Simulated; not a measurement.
Isolated molecules relaxed with PBE0-D4/def2-TZVP; ΔE leaves out vibrations. CCSD(T)/CBS is the MP2 limit (def2-TZVPP, def2-QZVPP) plus CCSD(T) − MP2 in def2-TZVPP, frozen cores. Functionals use def2-TZVPP. B3LYP here is the variant with VWN-RPA as its local correlation; programs differ in this. Scalar relativity is left out up to krypton. One conformer a species, not always the lowest.

Reaction (ligand exchange at a Zn–C bond): `[ZnH][C]1=C[SiH2]1` + `NCF` → `FC[NH][ZnH]` + `C1=C[SiH2]1`

`[ZnH][C]1=C[SiH2]1`:

Cartesian coordinates in Å:
```
Zn 0.351 -2.047 -0.898
C 0.207 -0.303 -0.129
C 0.925 0.721 0.344
Si -0.825 1.103 0.467
H 0.394 -3.452 -1.520
H 1.983 0.925 0.463
H -1.488 2.024 -0.486
H -1.548 1.029 1.759
```

`NCF`:

```xyz
7

N    -0.114    0.628    0.625
C    -0.124   -0.483   -0.230
F     0.813   -0.402   -1.275
H     0.766    0.743    1.107
H    -0.359    1.487    0.154
H     0.120   -1.390    0.326
H    -1.101   -0.583   -0.707
```

`FC[NH][ZnH]`:

Cartesian coordinates in Å:
```
F 0.879 1.593 0.374
C -0.251 0.780 0.643
N -0.528 -0.133 -0.378
Zn 0.582 -1.538 -0.785
H -0.013 0.271 1.581
H -1.074 1.483 0.804
H -1.030 0.300 -1.140
H 1.436 -2.757 -1.099
```

`C1=C[SiH2]1`:

```xyz
7

C    -0.896    0.298    0.322
C     0.122    0.967   -0.211
Si    0.488   -0.797   -0.070
H    -1.883    0.548    0.690
H     0.325    2.000   -0.465
H     1.386   -1.323    0.985
H     0.459   -1.693   -1.251
```

| level | ΔE (kcal/mol) | difference from CCSD(T)/CBS |
| --- | --- | --- |
| PBE-D4 | 0.4 | 1.2 |
| r2SCAN-D4 | -0.3 | 0.5 |
| PBE0-D4 | 0.5 | 1.3 |
| B3LYP-D4 | -0.5 | 0.3 |
| ωB97X-V | -1.1 | -0.3 |
| ωB97M-V | -0.6 | 0.2 |
| B2PLYP | -0.7 | 0.1 |
| PBE | 0.2 | 1.0 |
| r2SCAN | -0.3 | 0.5 |
| PBE0 | 0.3 | 1.1 |
| B3LYP | -0.7 | 0.1 |
| HF/def2-TZVPP | -1.0 | -0.2 |
| MP2/def2-TZVPP | 0.0 | 0.8 |
| SCS-MP2/def2-TZVPP | -0.6 | 0.2 |
| CCSD/def2-TZVPP | -0.7 | 0.1 |
| CCSD(T)/def2-TZVPP | -0.3 | 0.5 |
| HF/def2-QZVPP | -1.4 | -0.6 |
| MP2/def2-QZVPP | -0.4 | 0.4 |
| SCS-MP2/def2-QZVPP | -1.0 | -0.2 |
| HF/CBS(def2) | -1.5 | -0.7 |
| MP2/CBS(def2) | -0.5 | 0.3 |
| CCSD/CBS(def2) | -1.2 | -0.4 |
| CCSD(T)/CBS | -0.8 | 0 |

Largest T1 diagnostic among the species: 0.015.

CCSD(T)/CBS has its own doubt, a few kJ/mol, so smaller differences from it don't rank the levels.

Wall-clock times of runs on species here (7 to 8 atoms): PBE-D4/def2-TZVPP single point (4 runs), 1.1 to 2.4 s each on 2 to 4 threads; r2SCAN-D4/def2-TZVPP single point (4 runs), 1.9 to 4.4 s each on 2 to 4 threads; wB97X-V/def2-TZVPP single point (4 runs), 3 to 7.5 s each on 2 to 4 threads; B97M-V/def2-TZVPP single point (2 runs), 4 to 9.5 s each on 2 threads; CCSD(T)/def2-TZVPP single point (2 runs), 8.6 to 13 s each on 2 threads; PBE0-D4/def2-TZVP vibrational analysis (2 runs), 27 to 32 s each on 2 threads. They ran on various Arm Neoverse and Intel Xeon processors. The hosts were shared with other jobs. The program was a development build.
